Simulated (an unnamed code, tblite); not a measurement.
BH3 adduct: vertical IE (eV) at several levels, gas phase, relaxed structures; the unnamed code, xTB through tblite. Core potentials for Te in the def2 sets, no spin–orbit coupling. Raw xTB energies of ions are shifted by several eV. A dash marks a value that wasn't run or was left out as unsound. The structures are stationary points that may keep the symmetry of their start. Remarks come from the PBE and PBE0 runs and from stability tests at other levels; not every state was tested. HOMO above LUMO (over both spins in singlets and doublets, within one spin in higher multiplets; at PBE or PBE0), or a gap under 0.15 eV within one spin, warns that the state may not be the lowest or that an electron is smeared out.

```csv
species,state,geometry,GFN1-xTB,r2SCAN-D4/def2-TZVP,PBE0-D4/def2-TZVP,remarks
B(CO)H3 (CH3BO),singlet to doublet,PBE-D4/def2-TZVP,16.66,12.09,12.16,gap within one spin near zero at PBE or PBE0 (+1 doublet)
B(H2O)H3 (BOH5),singlet to doublet,r2SCAN-D4/def2-TZVP,15.19,10.80,10.94,–
B(H2S)H3 (BH5S),singlet to doublet,B3LYP-D4/def2-TZVP,15.09,10.73,10.89,gap within one spin near zero at PBE or PBE0 (+1 doublet)
B(NH3)H3 (BNH6),singlet to doublet,r2SCAN-D4/def2-TZVP,14.82,10.36,10.48,gap within one spin near zero at PBE or PBE0 (+1 doublet)
B(PH3)H3 (BPH6),singlet to doublet,PBE0-D4/def2-TZVP,15.21,10.89,11.02,–
B(PF3)H3 (BPH3F3),singlet to doublet,B3LYP-D4/def2-SVP,16.73,12.12,12.29,–
B(AsH3)H3 (BAsH6),singlet to doublet,B3LYP-D4/def2-TZVP,15.30,10.81,10.95,–
B(CNMe)H3 (C2H6BN),singlet to doublet,r2SCAN-D4/def2-SVP,14.68,10.21,10.37,gap within one spin near zero at PBE or PBE0 (+1 doublet)
B(NCMe)H3 (C2H6BN),singlet to doublet,r2SCAN-D4/def2-SVP,14.46,9.82,9.95,"gap within one spin near zero at PBE or PBE0 (+1 doublet), HOMO above LUMO (+1 doublet)"
B(NH2Me)H3 (CH8BN),singlet to doublet,PBE-D4/def2-TZVP,14.63,10.17,10.29,gap within one spin near zero at PBE or PBE0 (+1 doublet)
B(SMe2)H3 (C2H9BS),singlet to doublet,r2SCAN-D4/def2-SVP,14.59,9.79,9.95,gap within one spin near zero at PBE or PBE0 (+1 doublet)
B(OMe2)H3 (C2H9BO),singlet to doublet,PBE-D4/def2-SVP,14.57,10.00,10.21,–
B(SeMe2)H3 (C2H9BSe),singlet to doublet,PBE0-D4/def2-SVP,14.55,9.63,9.73,gap within one spin near zero at PBE or PBE0 (+1 doublet)
B(TeMe2)H3 (C2H9BTe),singlet to doublet,B3LYP-D4/def2-SVP,14.31,8.99,9.08,–
```

Problem. Estimate the column for PBE-D4/def2-TZVP.

Solution. B(CO)H3 (CH3BO) 12.01; B(H2O)H3 (BOH5) 10.70; B(H2S)H3 (BH5S) 10.63; B(NH3)H3 (BNH6) 10.32; B(PH3)H3 (BPH6) 10.82; B(PF3)H3 (BPH3F3) 11.99; B(AsH3)H3 (BAsH6) 10.73; B(CNMe)H3 (C2H6BN) 10.13; B(NH2Me)H3 (CH8BN) 10.13; B(SMe2)H3 (C2H9BS) 9.70; B(OMe2)H3 (C2H9BO) 9.88; B(SeMe2)H3 (C2H9BSe) 9.54; B(TeMe2)H3 (C2H9BTe) 8.98.

Over the 13 species that have every level, the mean is 15.10 at GFN1-xTB, 10.43 at PBE-D4/def2-TZVP, 10.51 at r2SCAN-D4/def2-TZVP, 10.64 at PBE0-D4/def2-TZVP.

Run times (wall time, on various AMD EPYC, Arm Neoverse and Intel Xeon processors): PBE0-D4/def2-TZVP relaxation in the unnamed code (8 atoms), 2.5 s on 4 threads; r2SCAN-D4/def2-TZVP single point in the unnamed code (42 runs, 6 to 13 atoms), 0.85 to 35 s each on 2 to 4 threads; r2SCAN-D4/def2-TZVP relaxation in the unnamed code (2 runs, 7 to 8 atoms), 4.3 to 4.6 s each on 4 threads; r2SCAN-D4/def2-SVP relaxation in the unnamed code (3 runs, 10 to 13 atoms), 7.5 to 18 s each on 4 threads; B3LYP-D4/def2-SVP relaxation in the unnamed code (2 runs, 8 to 13 atoms), 7.5 to 23 s each on 4 threads. Each time covers all that its run computed. The hosts were shared with other jobs. The unnamed code was a development build.
